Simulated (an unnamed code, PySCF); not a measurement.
Isomers of CH7GeN: 1 is [CH3][GeH2][NH2], 2 is C[NH][GeH3]; one conformer of each (the lowest of an xTB search), B3LYP-D3(BJ)/def2-TZVP minima.
Isomer 1 (charge 0, multiplicity 1, Z-matrix in Å and degrees):
```
Ge
H 1 1.5410
H 1 1.5526 2 108.56
N 1 1.8584 2 105.74 3 -122.26
H 4 1.0120 1 113.92 2 50.36
H 4 1.0123 5 107.95 1 -127.53
C 1 1.9579 2 112.20 3 121.36
H 7 1.0892 1 109.70 2 58.14
H 7 1.0900 8 109.16 1 121.34
H 7 1.0904 8 108.77 9 118.17
```
Isomer 2 (charge 0, multiplicity 1):
```xyz
10

C     -1.409     0.090     0.003
N     -0.207    -0.732    -0.078
Ge     1.438     0.109     0.021
H     -1.554     0.774    -0.846
H     -1.373     0.697     0.911
H     -2.295    -0.546     0.077
H     -0.260    -1.393    -0.841
H      1.526     0.756     1.414
H      1.623     1.219    -1.047
H      2.511    -0.975    -0.168
```

Quantity: the electronic energy of isomer 2 less that of isomer 1.

No zero-point or thermal terms.

Correlated levels freeze the cores. Filled d and f shells under p-block atoms count as core. CBS(a, b) extrapolates the correlation energy as X⁻³ and adds the Hartree–Fock energy of set b.

Programs: unnamed code (Gaussian orbitals); PySCF for the dispersion terms.

Costs are ratios of core time to PBE/def2-TZVPP (roughly 4 s), for whole runs (searches for the state included, and forces where a run took them) on one shared machine, so rough; each difference counts from 18.33 kcal/mol (MP2/CBS(cc-pVTZ, cc-pVQZ) + ΔCCSD(T)/cc-pVTZ, a level with limits of its own).

| level | basis functions | cost |
|---|---|---|
| SVWN5/def2-TZVPP | 208 | ×0.8 |
| BLYP/def2-TZVPP | 208 | ×1 |
| PBE/def2-TZVPP | 208 | ×1 |
| PBE-D3(BJ)/def2-TZVPP | 208 | ×1 |
| B3LYP/def2-TZVPP | 208 | ×1 |
| CAM-B3LYP-D3(BJ)/def2-TZVPP | 208 | ×2 |
| CCSD(T)/cc-pVDZ | 90 | ×2 |
| B2PLYP-D3(BJ)/def2-TZVPP | 208 | ×2 |
| wB97X-V/def2-TZVPP | 208 | ×3 |
| B97M-V/def2-TZVPP | 208 | ×3 |
| wB97M-V/def2-TZVPP | 208 | ×4 |
| CCSD(T)/cc-pVTZ | 201 | ×40 |

Q: With a budget of 10 times the cost of PBE/def2-TZVPP, which level comes closest?

A: wB97M-V/def2-TZVPP, at -0.50 kcal/mol; next is B2PLYP-D3(BJ)/def2-TZVPP at -0.61 kcal/mol.

Q: What does the step from CCSD(T)/cc-pVDZ to CCSD(T)/cc-pVTZ cost and buy?

A: 90 to 201 functions, cost ×20 (rough); the difference goes from -4.44 to -0.53 kcal/mol.

Each difference (kcal/mol): SVWN5/def2-TZVPP -2.31; BLYP/def2-TZVPP -1.53; PBE/def2-TZVPP -1.16; PBE-D3(BJ)/def2-TZVPP -1.22; B3LYP/def2-TZVPP -1.31; CAM-B3LYP-D3(BJ)/def2-TZVPP -1.57; CCSD(T)/cc-pVDZ -4.44; B2PLYP-D3(BJ)/def2-TZVPP -0.61; wB97X-V/def2-TZVPP -1.35; B97M-V/def2-TZVPP -1.08; wB97M-V/def2-TZVPP -0.50; CCSD(T)/cc-pVTZ -0.53.

The unnamed code is a quantum-chemistry and plane-wave program.
